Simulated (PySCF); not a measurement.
Consider 1,2,3-trifluorobenzene, `Fc1cccc(F)c1F` (C6H3F3). Optimised structure (Å), atoms numbered from 1:
```
F    -2.1523    1.6003    0.1643
C    -1.1109    0.7845    0.0795
C    -1.2944   -0.5852   -0.0589
C    -0.1789   -1.4158   -0.1463
C     1.1087   -0.8858   -0.0971
C     1.2724    0.4864    0.0411
F     2.4849    1.0194    0.0891
C     0.1693    1.3348    0.1319
F     0.3334    2.6401    0.2646
H    -2.3124   -0.9756   -0.0963
H    -0.3154   -2.4932   -0.2553
H     1.9978   -1.5145   -0.1639
```

Energies: ωB97X-D3(BJ)/def2-TZVP (PySCF, density fitting, integration grid level 2) on PBE0-D3(BJ)/def2-SVP structures. Zero-point and thermal terms (298.15 K, 1 bar) come from unscaled PBE0-D3(BJ)/def2-SVP harmonic frequencies, with soft modes damped to free rotors in the entropy.

Q: Rank these of its sites by proton affinity, highest first.
A. C8 (aromatic carbon)
B. C3 (aromatic carbon)
C. C2 (aromatic carbon)
D. C4 (aromatic carbon)

A: B (746 kJ/mol), D (722 kJ/mol), A (703 kJ/mol), C (668 kJ/mol).

Q: For C8 (aromatic carbon), what are ΔE (electronic) and ΔG(298 K) of removing the proton again?

A: ΔE = 728 and ΔG = 675 kJ/mol, beside ΔH = 703 kJ/mol. The protonated species is `FC1=CC=CC(=[F+])[C@@H]1F`.

Q: Of those listed, which site of protonation is favoured in benzonitrile (IEF-PCM), and by how much?

A: C3 (aromatic carbon), by 23 kJ/mol over C4 (aromatic carbon); the gas phase favours the same one.

The PySCF run behind this (12 atoms in its input) took 52 min of wall time on one thread of Arm Neoverse V2, with a peak memory of 1.6 GiB. The host was shared with other jobs, which can slow a run.
